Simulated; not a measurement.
`F[SiH]([AlH2])S` + `[AlH2][Cl]` → `F[SiH]([AlH2])[AlH][Cl]` + H₂S at 400 K and 1 bar (formal exchange of groups at the Si–S bond).

Computed with an electronic-structure code on PBE0-D4/def2-TZVP structures; ΔE is electronic, products minus reactants. CBS: MP2 limit from def2 TZ/QZ plus the TZ coupled-cluster correction, frozen cores. This one scheme is used for every species. Each species was taken in one conformer, which may not be the lowest. Close contacts that the SMILES don't draw, and that count in the energies: S···Al 2.53 Å in `F[SiH]([AlH2])S`; Cl···Al 2.51 Å in `F[SiH]([AlH2])[AlH][Cl]`.

| species | CCSD(T)/CBS energy (Eh) | H − E (kJ/mol) | S (J/(mol·K)) |
| --- | --- | --- | --- |
| `F[SiH]([AlH2])S` | -1031.13636 | 125.6 | 377.6 |
| `[AlH2][Cl]` | -703.04476 | 55.1 | 269.1 |
| `F[SiH]([AlH2])[AlH][Cl]` | -1335.18990 | 130.5 | 430.3 |
| H₂S | -398.97279 | 53.4 | 215.9 |

H − E and S are ideal-gas, rigid-rotor, harmonic terms from PBE0-D4/def2-TZVP, for one conformer and one mirror image of each species. 1 Eh = 2625.50 kJ/mol, R = 8.31446 J/(mol·K).

Problem. By hand: ΔE, ΔH, ΔS and ΔG.

Solution. ΔE = (-1335.18990) + (-398.97279) − (-1031.13636) − (-703.04476) = 0.01843 Eh = 48.4 kJ/mol. Δ(H − E) = 130.5 + 53.4 − 125.6 − 55.1 = 3.2, so ΔH = 51.6 kJ/mol. ΔS = 430.3 + 215.9 − 377.6 − 269.1 = -0.5 J/(mol·K). ΔG = 51.6 − 400 × (-0.5)/1000 = 51.8 kJ/mol.

Problem. By hand: the equilibrium constant, and the temperature at which ΔG would vanish if ΔH and ΔS stayed fixed.

Solution. log₁₀ K = −ΔG/(RT ln 10) = -6.8. ΔH and −TΔS have one sign here, so there is no such temperature.

The number of gas molecules stays the same, so ΔS is small and ΔH decides. A doubt of 5 kJ/mol in ΔE shifts log₁₀ K by 0.7 here. Other conformers and mirror images would add mixing entropy, several J/(mol·K) or more a flexible species. Modes under 60 cm⁻¹, often nearly free rotors, make the harmonic entropy too high. These are equilibria of isolated gas molecules and say nothing of rates. Largest T1 diagnostic: 0.013 (customary marks: 0.02 for closed shells, 0.045 for open ones).

ΔS is within the doubt of such terms, so its sign, and with it that verdict, could turn.

Wall-clock times of runs on species here (3 to 9 atoms): PBE0-D4/def2-TZVP relaxation (4 runs), 0.6 to 39 s each; PBE0-D4/def2-TZVP vibrational analysis (4 runs), 2.9 s to 2.7 min each. They ran on 2 to 4 threads of Arm Neoverse V1 or Arm Neoverse V2 (where recorded). Some hosts were shared, so the times are rough. The program was a development build.
